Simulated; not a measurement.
A set of 12 reactions (silylene extrusion), with CCSD(T)/CBS values in kJ/mol:

| reaction | ΔE |
| --- | --- |
| `N[SiH2]B(O)Cl` → `OBCl` + `N[SiH]` | 129.1 |
| `OC(O)(O)[SiH3]` → `OC(O)O` + `[SiH2]` | 203.2 |
| `FC([SiH3])Br` → `FCBr` + `[SiH2]` | 219.1 |
| `O[SiH](F)N[Si](O)(F)F` → `N[Si](O)(F)F` + `O[Si]F` | 221.7 |
| `N[Si](N)(F)CF` → `FCF` + `N[Si]N` | 327.0 |
| `C[CH]([SiH3])[SnH3]` → `C[CH2][SnH3]` + `[SiH2]` | 238.3 |
| `B[SiH](N)Cl` → `BN` + `[SiH]Cl` | 84.4 |
| `C[SiH](O)N[SiH2]O` → `CN[SiH2]O` + `O[SiH]` | 355.1 |
| `[OH][AlH][SiH2]O` → `[OH][AlH2]` + `O[SiH]` | 171.3 |
| `CC[N]([GeH3])[SiH2]Cl` → `CC[NH][GeH3]` + `[SiH]Cl` | 275.7 |
| `C[SiH](N)S` → `C[Si]N` + H₂S | 227.6 |
| `S[SiH](Cl)CCl` → `CCl` + `S[Si]Cl` | 133.3 |

Gas-phase electronic energies from the program, PBE0-D4/def2-TZVP geometries. CBS: MP2 limit from def2 TZ/QZ plus the TZ coupled-cluster correction, frozen cores. This one scheme is used for every species. Functionals use def2-TZVPP. B3LYP here is the variant with VWN-RPA as its local correlation; programs differ in this. def2 core potentials past Kr. For Br, Ge, Sn outer-core shells are correlated without core-valence functions, which leaves a few kJ/mol of doubt a bond. Scalar relativity is left out up to krypton. One conformer a species, not always the lowest. Close contacts that the SMILES don't draw, and that count in the energies: Cl···B 2.18 Å in `B[SiH](N)Cl`.

(1) Give the mean, mean absolute and largest difference (level minus CCSD(T)/CBS, kJ/mol) for: PBE-D4, PBE0-D4, ωB97X-V, ωB97M-V, B2PLYP, r2SCAN, B3LYP, HF/def2-TZVPP, MP2/def2-TZVPP, CCSD/def2-TZVPP, MP2/def2-QZVPP, SCS-MP2/def2-QZVPP, HF/CBS(def2), CCSD/CBS(def2). (Estimate.)

The largest T1 diagnostic in the set is 0.016, for `O[SiH]` (customary mark 0.02).

CCSD(T)/CBS is a level of theory with its own doubt, and the functionals carry their triple-zeta basis error, so these figures describe this set and don't rank the functionals.

## Answers

(1) The program gave:
```csv
level,mean,mean absolute,largest
PBE-D4,-5.3,11.0,-26.5
PBE0-D4,6.8,8.2,18.0
ωB97X-V,6.9,7.2,10.9
ωB97M-V,-7.9,7.9,-13.3
B2PLYP,-11.8,11.8,-16.1
r2SCAN,11.4,11.4,22.1
B3LYP,-26.4,26.4,-37.5
HF/def2-TZVPP,-20.1,20.4,-46.3
MP2/def2-TZVPP,10.2,10.2,17.6
CCSD/def2-TZVPP,-10.1,10.1,-15.1
MP2/def2-QZVPP,14.4,14.4,20.8
SCS-MP2/def2-QZVPP,2.8,3.5,7.3
HF/CBS(def2),-19.6,20.0,-46.2
CCSD/CBS(def2),-3.0,3.3,-7.3
```

Wall times of runs on species here (3 to 16 atoms): PBE-D4/def2-TZVPP single point (32 runs), 0.2 to 11 s each on 2 to 4 threads, plus one NVIDIA H100 GPU for 4 of the runs; wB97X-V/def2-TZVPP single point (32 runs), 0.45 to 29 s each on 2 to 4 threads, plus one NVIDIA H100 GPU for 4 of the runs; MP2/def2-QZVPP single point (19 runs), 3.7 to 75 s each on 2 to 4 threads, plus one NVIDIA H100 GPU for 5 of the runs; PBE0-D4/def2-TZVP vibrational analysis (25 runs), 0.9 s to 5.9 min each on 2 to 4 threads, plus one NVIDIA H100 GPU for 2 of the runs. They ran on various AMD EPYC, Arm Neoverse and Intel Xeon processors (where recorded). Some hosts and some GPUs were shared, and the program was a development build.
